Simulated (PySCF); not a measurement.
A survey of ¹⁹F NMR shifts

- σ from GIAO-PBE0/pcSseg-1
- geometry from GFN2-xTB
- run in PySCF 2.14.0 with density-fitted response routines
- equivalent nuclei averaged, non-relativistic, isolated molecule, a single conformation

Shieldings were converted by a linear fit to measured shifts: ¹⁹F: δ = 146.13 − 0.903σ +14.6 on sp3 carbon (rms 6.0 ppm, 223 shifts, 7.0 ppm with the 5 outliers that the fit left out vs CFCl3, solution or neat liquid). A few per cent of atoms miss by over 2 rms, more outside the fitted compound classes.

Problem. Give the ¹⁹F shifts of `FCC(F)(F)[Si@@H]1C[C@H]1F`, `Cc1cnn(CC(F)(F)F)c1`, `FC[Si]1(C(F)(F)F)CC1`, `C/C(F)=P/C1=CCCC1`, `N#C[C@@]1(F)CC[C@@H](F)C1`, `C/C=C(/F)C[C@H](F)C#N`.

Solution. 
```json
{"compound": "[F:1][CH2:2][C:3]([F:4])([F:5])[Si@@H:6]1[CH2:7][C@H:8]1[F:9]", "environment": "F4: fluorine of a CF2 group", "δ (ppm)": "-103.1"}
{"compound": "[F:1][CH2:2][C:3]([F:4])([F:5])[Si@@H:6]1[CH2:7][C@H:8]1[F:9]", "environment": "F5: fluorine of a CF2 group", "δ (ppm)": "-112.2"}
{"compound": "[F:1][CH2:2][C:3]([F:4])([F:5])[Si@@H:6]1[CH2:7][C@H:8]1[F:9]", "environment": "F1: fluorine on an sp3 carbon", "δ (ppm)": "-220.6"}
{"compound": "[F:1][CH2:2][C:3]([F:4])([F:5])[Si@@H:6]1[CH2:7][C@H:8]1[F:9]", "environment": "F9: fluorine on an sp3 carbon", "δ (ppm)": "-224.4"}
{"compound": "Cc1cnn(CC(F)(F)F)c1", "environment": "fluorine of a CF3 group (×3)", "δ (ppm)": "-73.6"}
{"compound": "[F:1][CH2:2][Si:3]1([C:4]([F:5])([F:6])[F:7])[CH2:8][CH2:9]1", "environment": "F5/6/7: fluorine of a CF3 group (×3)", "δ (ppm)": "-56.3"}
{"compound": "[F:1][CH2:2][Si:3]1([C:4]([F:5])([F:6])[F:7])[CH2:8][CH2:9]1", "environment": "F1: fluorine on an sp3 carbon", "δ (ppm)": "-284.1"}
{"compound": "C/C(F)=P/C1=CCCC1", "environment": "fluorine bonded to C", "δ (ppm)": "-24.5"}
{"compound": "[N:1]#[C:2][C@@:3]1([F:4])[CH2:5][CH2:6][C@@H:7]([F:8])[CH2:9]1", "environment": "F4: fluorine on an sp3 carbon", "δ (ppm)": "-150.1"}
{"compound": "[N:1]#[C:2][C@@:3]1([F:4])[CH2:5][CH2:6][C@@H:7]([F:8])[CH2:9]1", "environment": "F8: fluorine on an sp3 carbon", "δ (ppm)": "-169.2"}
{"compound": "[CH3:1]/[CH:2]=[C:3](/[F:4])[CH2:5][C@H:6]([F:7])[C:8]#[N:9]", "environment": "F4: vinylic fluorine", "δ (ppm)": "-104.8"}
{"compound": "[CH3:1]/[CH:2]=[C:3](/[F:4])[CH2:5][C@H:6]([F:7])[C:8]#[N:9]", "environment": "F7: fluorine on an sp3 carbon", "δ (ppm)": "-188.0"}
```

Run times: 6 timed runs behind this (PBE0/pcSseg-1 NMR shielding; inputs of 15 to 19 atoms) took 24 s to 1.8 min of wall time each (median 56 s), on one thread of Arm Neoverse N1 (where recorded). Some hosts were shared, so the times are rough.
